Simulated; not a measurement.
Program: an electronic-structure code. Geometries: PBE0-D4/def2-TZVP. ΔE: electronic, gas phase. CBS: MP2 limit from def2 TZ/QZ plus the TZ coupled-cluster correction, frozen cores. Functionals use def2-TZVPP. HSE06 is defined as in plane-wave codes. def2 core potentials past Kr. For In outer-core shells are correlated without core-valence functions, which leaves a few kJ/mol of doubt a bond. One conformer a species, not always the lowest.

`C[CH2][InH][O][SiH3]` + `[OH][Al]([OH])[F]` → `[OH][Al]([F])[O][SiH3]` + `C[CH2][InH][OH]`  (ligand exchange at the Si–O bond)

```
             level  ΔE (kcal/mol)  difference from CCSD(T)/CBS
       LDA (SPW92)            1.7                          0.2
            PBE-D4            1.4                         -0.1
           BLYP-D4            1.2                         -0.3
        r2SCAN0-D4            1.5                          0.0
            revPBE           -0.5                         -2.0
           r2SCAN0            1.1                         -0.4
             HSE06            0.6                         -0.9
             BHLYP            0.2                         -1.3
           LC-ωPBE            0.5                         -1.0
     CCSD/def2-SVP            1.3                         -0.2
  CCSD(T)/def2-SVP            1.4                         -0.1
    MP2/def2-TZVPP            1.8                          0.3
SCS-MP2/def2-TZVPP            1.3                         -0.2
     HF/def2-QZVPP           -0.3                         -1.8
     MP2/CBS(def2)            1.8                          0.3
    CCSD/CBS(def2)            1.2                         -0.3
       CCSD(T)/CBS            1.5                            0
```

Largest T1 diagnostic among the species: 0.014.

Leaving LDA and LC-ωPBE aside and taking each functional with its dispersion term where it has one, the values, not all of them listed here, spread over 1.2 kcal/mol, from B2PLYP to B97M-V. LDA lies +1.4 kcal/mol from PBE without D4. In def2-TZVPP, CCSD(T) changes the Hartree–Fock value by +1.7 kcal/mol (the triples alone add +0.3 kcal/mol) and MP2 changes it by +2.0 kcal/mol. The D4 term adds +1.6 kcal/mol with B3LYP and +0.9 kcal/mol with PBE0; it sums over pairs of atoms, weighted by their polarisabilities, and B3LYP, whose exchange is more repulsive, gets the larger term.

CCSD(T)/CBS has its own doubt, a few kJ/mol and more with outer-core shells, so smaller differences from it don't rank the levels.

B3LYP here is the variant with VWN-RPA as its local correlation; programs differ in this.

Wall times of runs on species here (6 to 14 atoms): BLYP-D4/def2-TZVPP single point (4 runs), 1.2 to 3.1 s each on 2 to 4 threads, plus one NVIDIA H100 GPU for one of the runs; CCSD(T)/def2-SVP single point (4 runs), 2.1 to 5 s each on 2 to 4 threads, plus one NVIDIA H100 GPU for one of the runs; MP2/def2-QZVPP single point (4 runs), 8.5 to 19 s each on 2 to 4 threads, plus one NVIDIA H100 GPU for one of the runs; PBE0-D4/def2-TZVP vibrational analysis (4 runs), 79 s to 1.9 min each on 2 to 4 threads, plus one NVIDIA H100 GPU for one of the runs. They ran on various AMD EPYC, Arm Neoverse and Intel Xeon processors (where recorded). Some hosts and some GPUs were shared, and the program was a development build.
